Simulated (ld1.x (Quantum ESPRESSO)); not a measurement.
# Logarithmic derivatives: cobalt, PAW

cobalt (Co), PAW, made with ld1.x (Quantum ESPRESSO) 7.5 (PBE, scalar-relativistic). Core [Ar], reference 3d7 4s1.75 4p0 (charge +0.25). Waves: 4s (bound): rcut 1.80, rcutus 2.40 bohr; 4s channel at 3.35 Ry: rcut 1.80, rcutus 2.40 bohr; 4p (bound, empty): rcut 2.20, rcutus 2.75 bohr; 4p channel at 0.45 Ry: rcut 2.20, rcutus 2.75 bohr; 3d (bound): rcut 1.45, rcutus 1.75 bohr; 3d channel at 0.55 Ry: rcut 1.45, rcutus 1.75 bohr. Local part: all-electron potential smoothed inside 1.50 bohr (lloc = -1). Core correction: a·sin(br)/r model core inside 0.90 bohr. Augmentation charge: BESSEL, radius 1.50 bohr.

The phase is arctan(r·u′/u) with u = r·R(r), unwrapped; energies in Ry, scanned from -3 to 5 Ry. A pole is an energy at which the radial function vanishes at the test radius. The pseudo phase is shifted by a multiple of π to meet the all-electron one at the reference energy, and phase errors are pseudo minus all-electron; the curves can meet again beyond the range given. Levels narrower than the energy grid can be missing from the lists of poles.

| channel | radius (bohr) | reference energy (Ry) | poles, all-electron | poles, pseudo | unbroken range about the reference energy with phases within 0.05 rad | phase error 1 Ry above the reference energy (rad) |
| --- | --- | --- | --- | --- | --- | --- |
| s | 3.00 | -0.53 | 0.42 | 0.41, 1.71 | below 1.6 | -0.001 |
| p | 3.00 | -0.20 | 1.26 | 1.26, 4.84 | below 3.0 | -0.000 |
| d | 3.00 | -0.75 | -0.70, 2.79 | -0.70, 2.79 | the whole range | +0.000 |

Phases in the d channel:

| E (Ry) | all-electron | pseudo |
| --- | --- | --- |
| -3.00 | 1.379 | 1.379 |
| -2.52 | 1.361 | 1.361 |
| -2.04 | 1.337 | 1.337 |
| -1.56 | 1.300 | 1.300 |
| -1.08 | 1.210 | 1.210 |
| -0.60 | -1.754 | -1.754 |
| -0.12 | -1.950 | -1.950 |
| 0.36 | -2.183 | -2.183 |
| 0.84 | -2.940 | -2.940 |
| 1.32 | -4.116 | -4.117 |
| 1.80 | -4.485 | -4.486 |
| 2.28 | -4.627 | -4.627 |
| 2.76 | -4.708 | -4.709 |
| 3.24 | -4.771 | -4.772 |
| 3.72 | -4.836 | -4.837 |
| 4.20 | -4.923 | -4.926 |
| 4.68 | -5.098 | -5.106 |

The run behind this needed 1.9 s of wall time on one thread (processor not recorded).
